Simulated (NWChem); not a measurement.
Molecule: AlH5O2; SMILES of its parts O.[OH][AlH2]

```xyz
8

Al     0.7420     0.1174     0.0415
H      1.5743    -0.2589    -1.2685
H      1.4637     0.4514     1.4210
O     -0.8495     0.8293    -0.2226
H     -1.1522     1.6847     0.0835
O     -0.3664    -1.5414     0.2601
H     -1.1649    -0.9849     0.0947
H     -0.3033    -2.1818    -0.4605
```
Atoms are numbered in this order, from 1.

Coordinates come from a PBE0/def2-SVP optimisation.

 Unshifted, non-relativistic core excitations; the lowest 4 roots alone, so stronger bands may lie above.

**Question.** List the first Al K-edge excitations from PBE0/def2-TZVP, restricted-window TDA (NWChem).

**Answer.** 
```
state  energy (eV)  dipole oscillator strength           leading excitation (squared amplitude)
-----  -----------  --------------------------  -----------------------------------------------
S1          1525.2                      0.0033    1s of atom 1 or its equivalents → LUMO (0.71)
S2          1525.9                      0.0008  1s of atom 1 or its equivalents → LUMO+1 (0.73)
S3          1527.0                      0.0011  1s of atom 1 or its equivalents → LUMO+2 (0.86)
S4          1527.7                      0.0006  1s of atom 1 or its equivalents → LUMO+3 (0.79)
```
